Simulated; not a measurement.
Species: Pb4+. Configuration: [Xe] 4f14 5d10. Calculated with a radial shooting solver on a logarithmic mesh with Libxc functionals: scalar-relativistic Kohn-Sham, MS2 meta-GGA, spin-polarised, spherical densities, finite nucleus; meta-GGA in the generalised Kohn-Sham scheme; Fermi nuclear charge, rms radius 5.5012 fm.

Local quantities along the radius. ELF = 1/(1 + alpha^2) is the electron localisation function; alpha = (tau - tau_W)/tau_unif compares the Pauli kinetic energy density with that of the uniform gas (summed over spins); r v_xc is r times the local exchange-correlation potential of spin up (hartree bohr, multiplicative part alone); -r V(r) is the screened charge that the Kohn-Sham potential of spin up presents (atomic units); s = |grad rho|/(2 (3 pi^2)^(1/3) rho^(4/3)) is the reduced gradient. tau is taken from the large components.

r (bohr)	ELF	alpha	r v_xc	-r V(r)	s
0.0006118	1.000	0.02031	-0.1017	81.72	1.191
0.0008095	1.000	0.02131	-0.1179	81.61	1.014
0.001071	0.999	0.02287	-0.1395	81.46	0.8775
0.001417	0.999	0.02525	-0.1674	81.28	0.7742
0.001875	0.999	0.02889	-0.2025	81.03	0.6992
0.002481	0.999	0.03456	-0.2458	80.70	0.6484
0.003283	0.998	0.04371	-0.2980	80.28	0.6191
0.004343	0.997	0.05930	-0.3604	79.72	0.6100
0.005747	0.992	0.08777	-0.4353	79.01	0.6207
0.007604	0.980	0.1444	-0.5295	78.12	0.6511
0.01006	0.933	0.2672	-0.6432	77.00	0.6968
0.01331	0.772	0.5427	-0.4667	75.29	0.7332
0.01761	0.472	1.057	-0.5403	73.47	0.6862
0.0233	0.333	1.416	-0.5707	71.16	0.4836
0.03083	0.472	1.057	-0.6521	68.36	0.2982
0.0408	0.699	0.6568	-0.9716	65.22	0.3052
0.05398	0.722	0.6211	-0.9656	61.17	0.4175
0.07142	0.479	1.043	-0.9116	56.50	0.4733
0.0945	0.363	1.325	-0.9587	51.31	0.2834
0.125	0.627	0.7710	-1.272	45.76	0.2268
0.1654	0.687	0.6758	-1.272	39.59	0.4073
0.2189	0.333	1.415	-1.162	33.24	0.4483
0.2896	0.452	1.101	-1.270	26.94	0.1545
0.3832	0.719	0.6253	-1.720	21.24	0.2962
0.5071	0.549	0.9073	-1.314	15.85	0.5423
0.6709	0.306	1.507	-1.206	11.90	0.4821
0.8877	0.600	0.8159	-1.405	9.014	0.3604
1.175	0.685	0.6785	-1.296	6.781	0.5816
1.554	0.461	1.080	-1.063	5.493	0.9898
2.056	0.156	2.325	-0.6871	4.766	1.868
2.721	0.019	7.153	-0.4621	4.470	4.348
3.6	0.001	38.71	-0.2369	4.237	13.77

On this mesh the ELF has minima near r = 0.023, 0.082, 0.25, 0.67 bohr, which separate the shells, and maxima near 0.047 (0.74), 0.14 (0.71), 0.38 (0.72), 1.0 (0.70).

Self-consistent cycle (total energy in hartree, residual of the potential): 1: -20829.57829, 3e+01; 2: -20862.88715, 1e+01; 3: -20871.90527, 1e+00; 4: -20871.92542, 1e+00; 5: -20872.05873, 4e-02; 6: -20872.07101, 2e-02; 7: -20872.07121, 1e-02; 8: -20872.07129, 8e-04; 9: -20872.07131, 4e-05; 10: -20872.07131, 4e-06.

The calculation behind this took 0.29 s of wall time on one thread (processor not recorded).
